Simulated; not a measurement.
Trial structure: Zr(O)2 (intended: bonds Zr1–O2, Zr1–O3), all coordinates scaled by 0.88.

```xyz
3

Zr    -0.0004     0.0004    -0.0004
O      1.1891     0.2293    -0.9862
O     -1.1887    -0.2297     0.9867
```
Charge 0, spin multiplicity 3.

Problem. Where does a relaxation with PBE-D3(BJ)/def2-TZVP with def2 ECPs, unrestricted as run take it?

Solution. After 13 energy evaluations the energy has fallen by 5.63 eV and the intended bonds are there. The end point (C2v): minimum.

Final geometry:
```xyz
3

Zr    -0.4733     0.4448    -0.4670
O      1.2872    -0.0196    -0.6381
O     -0.8138    -0.4252     1.1051
```

At the end point <S²> = 2.01. Spin–orbit coupling is left out, which matters for heavy atoms. The multiplicity was held at 3; other spin states were not compared, and one may lie lower. Bonds are judged by distance (1.2 times the sum of covalent radii, 1.32 for bridging hydrogen, 1.5 where pieces are held stiffly; atoms across a flat four-ring of two O, N, S or halogen bridges, and doubly bridged s-block atoms, are not joined).
